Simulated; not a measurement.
Reactions of Ge$_{3}$H$_{14}$Si$_{3}$, SMILES `[SiH3][SiH2][GeH2][GeH2][SiH2][GeH3]`.

Calculated with an electronic-structure code (gas phase, PBE0-D4/def2-TZVP geometries, no zero-point term in ΔE). CCSD(T)/CBS is the MP2 limit (def2-TZVPP, def2-QZVPP) plus CCSD(T) − MP2 in def2-TZVPP, frozen cores. This one scheme is used for every species, atoms too. Functionals use def2-TZVPP. Open shells (•) are unrestricted, without spin–orbit coupling. Spin–orbit coupling would lower the free atoms: a little for Si; clearly for Ge. For Ge outer-core shells are correlated without core-valence functions, so the limit isn't a true one: a few kJ/mol of doubt a bond, and 10 to 20 or more in all where bonds break to atoms. Scalar relativity is left out up to krypton. Each species was taken in one conformer, which may not be the lowest.

```json
{"reaction": "`[SiH3][SiH2][GeH2][GeH2][SiH2][GeH3]` + `[BH2][GeH2][SiH3]` → `[BH2][GeH2][SiH2][SiH3]` + `[SiH3][GeH2][GeH2][SiH2][GeH3]`", "PBE-D4 (kJ/mol)": "2", "CCSD/CBS(def2) (kJ/mol)": "2", "MP2/CBS(def2) (kJ/mol)": "2"}
{"reaction": "`[SiH3][SiH2][GeH2][GeH2][SiH2][GeH3]` → `[GeH3][SiH2][SiH2][SiH2][GeH2][GeH3]`", "PBE-D4 (kJ/mol)": "9", "CCSD/CBS(def2) (kJ/mol)": "15", "MP2/CBS(def2) (kJ/mol)": "17"}
{"reaction": "`[SiH3][SiH2][GeH2][GeH2][SiH2][GeH3]` + `BN([SiH3])[SiH2]Cl` → `BN([SiH2][SiH3])[SiH2]Cl` + `[SiH3][GeH2][GeH2][SiH2][GeH3]`", "PBE-D4 (kJ/mol)": "9", "CCSD/CBS(def2) (kJ/mol)": "11", "MP2/CBS(def2) (kJ/mol)": "13"}
{"reaction": "`[SiH3][SiH2][GeH2][GeH2][SiH2][GeH3]` + `[SiH3][SiH2][GeH3]` → `[GeH3][SiH2][GeH3]` + `[SiH3][SiH2][GeH2][GeH2][SiH2][SiH3]`", "PBE-D4 (kJ/mol)": "0", "CCSD/CBS(def2) (kJ/mol)": "1", "MP2/CBS(def2) (kJ/mol)": "1"}
{"reaction": "`[SiH3][SiH2][GeH2][GeH2][SiH2][GeH3]` + `[SiH3][SiH2][SiH2][GeH3]` → `[SiH3][SiH2][GeH2][SiH2][SiH3]` + `[GeH3][SiH2][GeH2][SiH2][GeH3]`", "PBE-D4 (kJ/mol)": "1", "CCSD/CBS(def2) (kJ/mol)": "0", "MP2/CBS(def2) (kJ/mol)": "-1"}
{"reaction": "`[SiH3][SiH2][GeH2][GeH2][SiH2][GeH3]` + BH₃ → `[BH2][GeH2][SiH2][SiH3]` + `[GeH3][SiH2][GeH3]`", "PBE-D4 (kJ/mol)": "42", "CCSD/CBS(def2) (kJ/mol)": "46", "MP2/CBS(def2) (kJ/mol)": "56"}
{"reaction": "`[SiH3][SiH2][GeH2][GeH2][SiH2][GeH3]` → 3 Ge• + 14 H• + 3 Si•", "PBE-D4 (kJ/mol)": "5445", "CCSD/CBS(def2) (kJ/mol)": "5505", "MP2/CBS(def2) (kJ/mol)": "5460"}
{"reaction": "`[SiH3][SiH2][GeH2][GeH2][SiH2][GeH3]` + `[OH][GeH2][SiH3]` → `[SiH3][GeH2][GeH2][SiH2][GeH3]` + `[OH][GeH2][SiH2][SiH3]`", "PBE-D4 (kJ/mol)": "2", "CCSD/CBS(def2) (kJ/mol)": "1", "MP2/CBS(def2) (kJ/mol)": "3"}
{"reaction": "`[SiH3][SiH2][GeH2][GeH2][SiH2][GeH3]` → `[SiH3][GeH2][SiH2][GeH2][SiH2][GeH3]`", "PBE-D4 (kJ/mol)": "0", "CCSD/CBS(def2) (kJ/mol)": "-1", "MP2/CBS(def2) (kJ/mol)": "-1"}
{"reaction": "`[SiH3][SiH2][GeH2][GeH2][SiH2][GeH3]` + `CO[SiH](F)O[SiH3]` → `CO[SiH](F)[O][GeH3]` + `[SiH3][SiH2][GeH2][GeH2][SiH2][SiH3]`", "PBE-D4 (kJ/mol)": "70", "CCSD/CBS(def2) (kJ/mol)": "83", "MP2/CBS(def2) (kJ/mol)": "86"}
```

Give the CCSD(T)/CBS values in the same order. (Best estimate.)

The program gave: 2, 15, 12, 1, 0, 48, 5560, 2, -1, 81 kJ/mol.

Largest T1 diagnostic: 0.013, for `[BH2][GeH2][SiH2][SiH3]`.

Wall-clock times of runs on species here (4 to 20 atoms): PBE-D4/def2-TZVPP single point (19 runs), 0.65 to 6 s each on 2 to 8 threads, plus one NVIDIA H100 GPU for 10 of the runs; PBE0-D4/def2-TZVPP single point (19 runs), 0.45 to 8 s each on 2 to 8 threads, plus one NVIDIA H100 GPU for 10 of the runs; CCSD(T)/def2-QZVPP single point, 4.6 s on 2 threads; PBE0-D4/def2-TZVP relaxation (19 runs), 2 s to 2.5 min each on 2 to 8 threads, plus one NVIDIA H100 GPU for 10 of the runs; CCSD(T)/def2-TZVPP single point (19 runs), 0.85 s to 4.6 min each on 2 to 8 threads, plus one NVIDIA H100 GPU for 10 of the runs; PBE0-D4/def2-TZVP vibrational analysis (9 runs), 3.5 s to 3.4 min each on 2 to 8 threads, plus one NVIDIA H100 GPU for one of the runs. They ran on various AMD EPYC, Arm Neoverse and Intel Xeon processors (where recorded). Some hosts and some GPUs were shared, so the times are rough. The program was a development build.
